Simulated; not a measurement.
Results of a calculation; reference values are marked as such.
Task: Neutral fermium: order these configurations by energy. Code: a radial shooting solver on a logarithmic mesh with Libxc functionals. Model: Dirac Kohn-Sham, PBE, spin-unpolarised, spherical densities, finite nucleus; Fermi nuclear charge, rms radius of each element as measured or else 0.836 A^(1/3) + 0.57 fm. Sub-shells are occupied by j as written (lower j first in brackets). [Rn] 5f(5/2: 6, 7/2: 5) 6d(3/2: 1, 5/2: 0) 7s2; [Rn] 5f(5/2: 6, 7/2: 5) 7s2 7p(1/2: 1, 3/2: 0); [Rn] 5f(5/2: 6, 7/2: 6) 6d(3/2: 1, 5/2: 0) 7s1; [Rn] 5f(5/2: 6, 7/2: 6) 7s1 7p(1/2: 1, 3/2: 0); [Rn] 5f(5/2: 6, 7/2: 6) 7s2.

Result: From the lowest, in eV above it: [Rn] 5f(5/2: 6, 7/2: 6) 7s2 0.000; [Rn] 5f(5/2: 6, 7/2: 6) 7s1 7p(1/2: 1, 3/2: 0) 2.843; [Rn] 5f(5/2: 6, 7/2: 6) 6d(3/2: 1, 5/2: 0) 7s1 3.288; [Rn] 5f(5/2: 6, 7/2: 5) 6d(3/2: 1, 5/2: 0) 7s2 4.756; [Rn] 5f(5/2: 6, 7/2: 5) 7s2 7p(1/2: 1, 3/2: 0) 5.338.

Time and hardware: 5 timed runs behind this needed 0.29 to 5.6 s of wall time each (median 0.3 s), on one thread (processor not recorded).
